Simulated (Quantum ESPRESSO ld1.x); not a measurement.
Task: Species: Am XIV. Configuration: [Hg] 6p2. Method: scalar-relativistic Kohn-Sham, LDA (Slater exchange, VWN5 correlation), spin-polarised, spherical densities, point nucleus; open shells are filled with parallel spins first; computed with ld1.x of Quantum ESPRESSO 7.5. Some entries of the table are withheld. Estimate them.

| orbital | occ. | eigenvalue (Ry) | <r> (bohr) |
|---|---|---|---|
| 1s up | 1 | -9246.29 | 0.01299 |
| 1s down | 1 | -9246.28 | 0.01299 |
| 2s up | 1 | -1764.28 | 0.05455 |
| 2s down | 1 | -1764.27 | 0.05455 |
| 2p up | 3 | -1450.72 | 0.05133 |
| 2p down | 3 | -1450.71 | 0.05133 |
| 3s up | 1 | -462.904 | 0.1409 |
| 3s down | 1 | -462.896 | 0.1409 |
| 3p up | 3 | -376.618 | 0.1459 |
| 3p down | 3 | -376.609 | 0.1459 |
| 3d up | 5 | -305.742 | 0.1329 |
| 3d down | 5 | -305.734 | 0.1329 |
| 4s up | 1 | -132.678 | 0.3038 |
| 4s down | 1 | -132.666 | 0.3038 |
| 4p up | 3 | -104.518 | 0.3287 |
| 4p down | 3 | -104.505 | 0.3287 |
| 4d up | 5 | -77.5941 | 0.3402 |
| 4d down | 5 | -77.5803 | 0.3402 |
| 4f up | 7 | -49.5441 | 0.3327 |
| 4f down | 7 | -49.5302 | 0.3327 |
| 5s up | 1 | -42.6673 | 0.6196 |
| 5s down | 1 | -42.6384 | 0.6194 |
| 5p up | 3 | -33.6175 | 0.6939 |
| 5p down | 3 | -33.5843 | 0.6933 |
| 5d up | 5 | -24.3715 | 0.7882 |
| 5d down | 5 | -24.3231 | 0.7863 |
| 6s up | 1 | -18.1400 | 1.201 |
| 6s down | 1 | -17.9758 | 1.197 |
| 6p up | 2 | -15.1336 | (1) |
| 6p down | 0 | -14.9468 | (2) |

Result: 
(1) 6p up <r> (bohr): 1.354
(2) 6p down <r> (bohr): 1.353

Timing: the calculation behind this needed 1.1 s of wall time on one thread (processor not recorded).
